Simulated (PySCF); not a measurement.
**Computed spin Hamiltonian**

Compound: C4H2F4NO (doublet state).
Atom-mapped SMILES: `[N:1]#[C:2][C:3]([F:4])[CH2:5][O:6][C:7]([F:8])([F:9])[F:10]` (hydrogens: H11, H12 on C5)

Structure used (GFN2-xTB), in Å, numbered top down from 1:
```xyz
12
C4H2F4NO angstrom
N     -1.926    2.365    0.099
C     -1.711    1.229    0.051
C     -1.431   -0.112   -0.025
F     -2.264   -0.996    0.533
C     -0.259   -0.699   -0.740
O      0.891    0.151   -0.716
C      1.596    0.146    0.409
F      2.097   -1.067    0.704
F      2.614    0.978    0.294
F      0.895    0.508    1.494
H     -0.032   -1.686   -0.316
H     -0.469   -0.818   -1.812
```

The hyperfine couplings belong to this conformer and change with its torsions.

Theory: UKS B3LYP, pcH-1 on C F H N O, non-relativistic, mean-field spin-orbit, GIAO (PySCF 2.14.0). Isolated species at its GFN2-xTB geometry (one conformer only). A GFN2-xTB geometry isn't a minimum of the functional, and hyperfine couplings can be far from their values at a DFT geometry. No stability test was run, so a lower SCF solution isn't excluded.

| Quantity | Value |
| --- | --- |
| g1, g2, g3 | 2.00208, 2.00420, 2.00513 |
| g_iso | 2.00380 |
| Form of g | rhombic: the two nearest values differ by 30 % of g3 − g1 |
| ⟨S²⟩ | 0.7637 (exact 0.7500) |
| α and β electrons | 39, 38 |
| Total energy | -682.93019 Eh |
| Basis functions | 270 |

Hyperfine couplings atom by atom, in 10⁻⁴ cm⁻¹; T1 to T3 are the principal values of the dipolar part (1 × 10⁻⁴ cm⁻¹ = 2.998 MHz):

```
atom  isotope  a_iso     T1     T2     T3  Mulliken spin population
  N1      14N    2.9   -6.0   -4.6   10.6                      0.37
  C2      13C  -20.7   -6.4   -0.6    7.1                     -0.19
  C3      13C   27.4  -24.2  -23.6   47.8                      0.74
  F4      19F   43.3  -84.1  -69.4  153.5                      0.07
  C5      13C   -9.5   -0.5   -0.2    0.7                     -0.05
  O6      17O   -4.6   -1.5    0.7    0.8                      0.01
  C7      13C    0.2   -0.2   -0.1    0.3                      0.00
  F8      19F   -0.2   -0.5   -0.1    0.6                      0.00
  F9      19F    1.9   -0.9   -0.9    1.8                      0.00
 F10      19F   10.4   -4.4   -4.2    8.6                      0.00
 H11       1H   10.2   -1.5   -1.2    2.7                      0.01
 H12       1H   32.6   -1.7   -0.7    2.4                      0.04
```

The Mulliken spin populations are largest on C3 (+0.74), N1 (+0.37), C2 (-0.19) and F4 (+0.07). The angles at C3 add up to 360.0°, so it is planar.

Axes: g3 points within 1° of the C3–C5 bond.

Under fast tumbling the dipolar parts average out, and these isotropic splittings remain: 1 × 19F (F4, I = 1/2, 2 lines) with 4.63 mT, 2 × 1H (H11/H12, I = 1/2, 3 lines) with 2.29 mT, 3 × 19F (F8/F9/F10, I = 1/2, 4 lines) with 0.43 mT and 1 × 14N (N1, I = 1, 3 lines) with 0.31 mT.

Means are taken over nuclei equivalent by connectivity, which assumes that they swap fast. The three 19F nuclei of mean +12.1 MHz run from -0.6 to 31.2 MHz in the frozen geometry. The 1H value of +64.2 MHz is a mean of couplings from 30.7 to 97.8 MHz in this one geometry, not an average over conformers.

The 17O coupling of O6 (-13.7 MHz) shows only in satellite lines or after enrichment, since that isotope makes up about 0.038 % of natural oxygen.

The 13C coupling of C3 (82.0 MHz) shows only in satellite lines or after enrichment, since that isotope makes up about 1.07 % of natural carbon.

β density exceeds α density at some nuclei, such as C2 (-0.0552) and C5 (-0.0255), spin density in bohr⁻³. In a single determinant that takes different orbitals for the two spins, that is spin polarisation.

The PySCF run behind this (12 atoms in its input) took 77 s of wall time on one thread of Arm Neoverse V1, with a peak memory of 1 GiB. The host was shared with other jobs, which can slow a run.
